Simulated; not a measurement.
The numbers below are computed, except where a source is named.
Fr2+, configuration [Xe] 4f14 5d9 6s2 6p5 5f1 (not the ground configuration).

Level of theory: scalar-relativistic Kohn-Sham, B86b exchange with PBE correlation, spin-polarised, spherical densities, finite nucleus; open shells are filled with parallel spins first (spin-orbit coupling, left out, can overturn this in heavy ions); Fermi nuclear charge, rms radius 5.6951 fm (a radial shooting solver on a logarithmic mesh with Libxc functionals).

Energy parts (eV):
total: -659781.96
kinetic: 758959.42
electron-nucleus: -1654774.26
Hartree: 247691.38
exchange-correlation: -11658.50

Orbitals (lengths in bohr, moments of r in powers of bohr; <r^-3> diverges for s and p1/2; r(max) is where P^2 peaks):
| orbital | occ. | eigenvalue (eV) | <r^-3> | <r^4> | <1/r> | r(max) |
|---|---|---|---|---|---|---|
| 1s up | 1 | -101341.1 | - | 2.624e-07 | 111.3 | 0.008955 |
| 1s down | 1 | -101341.1 | - | 2.624e-07 | 111.3 | 0.008955 |
| 2s up | 1 | -18561.43 | - | 0.00003690 | 26.21 | 0.05253 |
| 2s down | 1 | -18561.26 | - | 0.00003690 | 26.21 | 0.05253 |
| 2p up | 3 | -15701.56 | 37590 | 0.00003193 | 22.50 | 0.04426 |
| 2p down | 3 | -15701.41 | 37590 | 0.00003193 | 22.50 | 0.04426 |
| 3s up | 1 | -4596.957 | - | 0.001310 | 9.698 | 0.1483 |
| 3s down | 1 | -4596.839 | - | 0.001310 | 9.698 | 0.1483 |
| 3p up | 3 | -3790.468 | 8923 | 0.001506 | 8.640 | 0.1497 |
| 3p down | 3 | -3790.340 | 8923 | 0.001506 | 8.640 | 0.1497 |
| 3d up | 5 | -3028.298 | 1039 | 0.001157 | 8.065 | 0.1221 |
| 3d down | 5 | -3028.132 | 1039 | 0.001157 | 8.065 | 0.1221 |
| 4s up | 1 | -1130.303 | - | 0.02744 | 4.208 | 0.3316 |
| 4s down | 1 | -1130.099 | - | 0.02744 | 4.207 | 0.3316 |
| 4p up | 3 | -866.1590 | 2271 | 0.03733 | 3.748 | 0.3519 |
| 4p down | 3 | -865.9696 | 2271 | 0.03732 | 3.748 | 0.3519 |
| 4d up | 5 | -579.3885 | 237.8 | 0.04829 | 3.381 | 0.3560 |
| 4d down | 5 | -579.1719 | 237.8 | 0.04824 | 3.381 | 0.3561 |
| 4f up | 7 | -268.1020 | 51.14 | 0.06392 | 3.020 | 0.3142 |
| 4f down | 7 | -267.8438 | 51.17 | 0.06368 | 3.021 | 0.3142 |
| 5s up | 1 | -244.8014 | - | 0.5528 | 1.845 | 0.7035 |
| 5s down | 1 | -243.8144 | - | 0.5507 | 1.847 | 0.7030 |
| 5p up | 3 | -166.4280 | 489.7 | 0.9209 | 1.596 | 0.7811 |
| 5p down | 3 | -165.2706 | 491.5 | 0.9171 | 1.598 | 0.7805 |
| 5d up | 5 | -79.6226 | 39.45 | 2.173 | 1.289 | 0.9017 |
| 5d down | 4 | -78.3045 | 39.62 | 2.163 | 1.291 | 0.9007 |
| 6s up | 1 | -47.1236 | - | 15.01 | 0.7657 | 1.551 |
| 6s down | 1 | -45.6917 | - | 15.15 | 0.7652 | 1.549 |
| 6p up | 3 | -29.2668 | 73.61 | 35.04 | 0.6137 | 1.859 |
| 6p down | 2 | -27.9164 | 72.64 | 36.27 | 0.6101 | 1.862 |
| 5f up | 1 | -9.3467 | 1.969 | 99.59 | 0.6056 | 1.484 |
| 5f down | 0 | -8.1027 | 1.844 | 126.9 | 0.5847 | 1.494 |

The highest occupied level is 5f up at -9.347 eV. Spin moment in Bohr magnetons: 3. Summed over all electrons, <r^2> = 60.34 bohr^2, which gives a Langevin (diamagnetic) susceptibility term of -47.8 x 10^-6 cm^3/mol. The density falls to 0.001 e/bohr^3 at r = 4.07 bohr. The electron density at the nucleus is 4.46e+06 e/bohr^3 (large components only).

Cost: the run behind this needed 0.45 s of wall time on one thread (processor not recorded).
